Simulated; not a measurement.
Reactions of C₂H₈ClGeNO (`C[O][Ge]([CH3])([NH2])[Cl]`).

Gas-phase electronic energies from the program, PBE0-D4/def2-TZVP geometries. CBS: MP2 limit from def2 TZ/QZ plus the TZ coupled-cluster correction, frozen cores. This one scheme is used for every species, atoms too. No spin–orbit coupling; open shells (•) take unrestricted orbitals. Spin–orbit coupling would lower the free atoms: a little for C, Cl, O; clearly for Ge. def2 core potentials past Kr. For Ge, In, Se outer-core shells are correlated without core-valence functions, so the limit isn't a true one: a few kJ/mol of doubt a bond, and 10 to 20 or more in all where bonds break to atoms. Scalar relativity is left out up to krypton. One conformer a species, not always the lowest.

```
                                                                                             reaction  CCSD(T)/CBS(def2) (eV)
                      `C[O][Ge]([CH3])([NH2])[Cl]` → `[CH2]` (triplet) + `[CH3][Ge]([NH2])([OH])[Cl]`                    3.92
                                               `C[O][Ge]([CH3])([NH2])[Cl]` → `[CH3][Ge][Cl]` + `CON`                       ?
                         `C[O][Ge]([CH3])([NH2])[Cl]` + `C[SeH]` → `C[O][Ge]([CH3])([Cl])[Se]C` + NH₃                       ?
                                  `C[O][Ge]([CH3])([NH2])[Cl]` + H₂ → `[CH3][GeH]([NH2])[Cl]` + CH₃OH                    0.30
                         `C[O][Ge]([CH3])([NH2])[Cl]` + `CB(C)O` → `CCB(C)O` + `C[O][GeH]([NH2])[Cl]`                       ?
                                     `C[O][Ge]([CH3])([NH2])[Cl]` + H₂ → `C[O][GeH]([NH2])[Cl]` + CH₄                   -0.14
                                     `C[O][Ge]([CH3])([NH2])[Cl]` → 2 C• + Cl• + Ge• + 8 H• + N• + O•                   52.56
`C[O][Ge]([CH3])([NH2])[Cl]` + `[F][In]([F])[SH]` → `C[S][In]([F])[F]` + `[CH3][Ge]([NH2])([OH])[Cl]`                   -0.42
                                     `C[O][Ge]([CH3])([NH2])[Cl]` → `[CH3]`• + `C[O][Ge]([NH2])[Cl]`•                    3.78
                            `C[O][Ge]([CH3])([NH2])[Cl]` + H₂O → `[CH3][Ge]([NH2])([OH])[Cl]` + CH₃OH                    0.04
```

Problem. Fill in the missing values. (An estimate is asked.)

Solution. Computed: `C[O][Ge]([CH3])([NH2])[Cl]` → `[CH3][Ge][Cl]` + `CON`: +4.07 eV; `C[O][Ge]([CH3])([NH2])[Cl]` + `C[SeH]` → `C[O][Ge]([CH3])([Cl])[Se]C` + NH₃: -0.54 eV; `C[O][Ge]([CH3])([NH2])[Cl]` + `CB(C)O` → `CCB(C)O` + `C[O][GeH]([NH2])[Cl]`: +0.64 eV.

Largest T1 diagnostic: 0.016, for `[F][In]([F])[SH]`.

Wall-clock times of runs on species here (2 to 16 atoms): PBE0-D4/def2-TZVP relaxation (20 runs), 0.15 s to 1.7 min each on 2 to 4 threads, plus one NVIDIA H100 GPU for 5 of the runs; PBE0-D4/def2-TZVP vibrational analysis (16 runs), 0.15 s to 20 min each on 2 to 4 threads, plus one NVIDIA H100 GPU for one of the runs. They ran on various AMD EPYC and Arm Neoverse processors (where recorded). Some hosts and some GPUs were shared with other jobs. The program was a development build.
